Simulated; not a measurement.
Fm51+, 49 electrons, occupied as [Kr] 4d10 4f3 (the NIST ground configuration).

Method: non-relativistic Kohn-Sham, PBE, spin-polarised, spherical densities, point nucleus; open shells are filled with parallel spins first (spin-orbit coupling, left out, can overturn this in heavy ions); relativity is left out, which matters for an element this heavy; computed with a radial shooting solver on a logarithmic mesh with Libxc functionals.

Energy parts (hartree):
| part | energy |
|---|---|
| total | -29530.9765 |
| kinetic | 29527.9548 |
| electron-nucleus | -65339.7437 |
| Hartree | 6678.0689 |
| exchange-correlation | -397.2564 |

Orbitals (lengths in bohr, moments of r in powers of bohr; r(max) is where P^2 peaks):
\begin{tabular}{lrrrr}
orbital & occ. & eigenvalue (hartree) & r(max) & <r^4> \\ \hline
1s up & 1 & -4478.866 & 0.01004 & 2.341e-07 \\
1s down & 1 & -4478.867 & 0.01004 & 2.341e-07 \\
2s up & 1 & -863.2780 & 0.05418 & 0.00003609 \\
2s down & 1 & -863.2576 & 0.05418 & 0.00003608 \\
2p up & 3 & -840.2722 & 0.04189 & 0.00002226 \\
2p down & 3 & -840.2604 & 0.04189 & 0.00002225 \\
3s up & 1 & -287.3431 & 0.1451 & 0.001083 \\
3s down & 1 & -287.0368 & 0.1450 & 0.001082 \\
3p up & 3 & -276.1683 & 0.1357 & 0.0009282 \\
3p down & 3 & -275.8930 & 0.1356 & 0.0009265 \\
3d up & 5 & -255.4259 & 0.1054 & 0.0005780 \\
3d down & 5 & -255.2331 & 0.1053 & 0.0005763 \\
4s up & 1 & -130.0399 & 0.3022 & 0.01551 \\
4s down & 1 & -129.8049 & 0.3023 & 0.01556 \\
4p up & 3 & -124.7682 & 0.2969 & 0.01510 \\
4p down & 3 & -124.5267 & 0.2971 & 0.01516 \\
4d up & 5 & -115.1702 & 0.2806 & 0.01366 \\
4d down & 5 & -114.9040 & 0.2808 & 0.01372 \\
4f up & 3 & -102.7580 & 0.2269 & 0.009661 \\
4f down & 0 & -102.4160 & 0.2272 & 0.009736 \\
\end{tabular}

The highest occupied level is 4f up at -2796.2 eV. The density falls to 0.001 e/bohr^3 at r = 0.85 bohr. Spin moment in Bohr magnetons: 3. Virial ratio -V/T = 2.00010.

Cost: the run behind this took 0.15 s of wall time on one thread (processor not recorded).
